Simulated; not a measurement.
Results of a calculation; reference values are marked as such.
All-electron atom: the neon ion Ne4+ in [He] 2s1.75 2p2 3p0.25 (fractional occupations, a model configuration).

Level of theory: Dirac Kohn-Sham, PBE, spin-unpolarised, spherical densities, point nucleus; open shells fill j = l - 1/2 first (a radial shooting solver on a logarithmic mesh with Libxc functionals).

Energy parts (eV):
| part | energy |
|---|---|
| total | -3259.190 |
| kinetic | 3263.405 |
| electron-nucleus | -7213.471 |
| Hartree | 943.995 |
| exchange-correlation | -253.119 |

Orbitals (lengths in bohr, moments of r in powers of bohr):
| orbital | occ. | eigenvalue (eV) | <r^4> |
|---|---|---|---|
| 1s1/2 | 2 | -957.8731 | 0.002904 |
| 2s1/2 | 1.75 | -134.3893 | 0.8087 |
| 2p1/2 | 2 | -112.9314 | 0.7370 |
| 2p3/2 | 0 | -112.7517 | 0.7411 |
| 3p1/2 | 0.25 | -37.8448 | 42.60 |
| 3p3/2 | 0 | -37.8118 | 42.74 |

The highest occupied level is 3p1/2 at -37.845 eV. The configuration is held as typed, so some empty levels lie below it. The density falls to 0.001 e/bohr^3 at r = 2.68 bohr.

Cost: the run behind this took 0.07 s of wall time on one thread (processor not recorded).
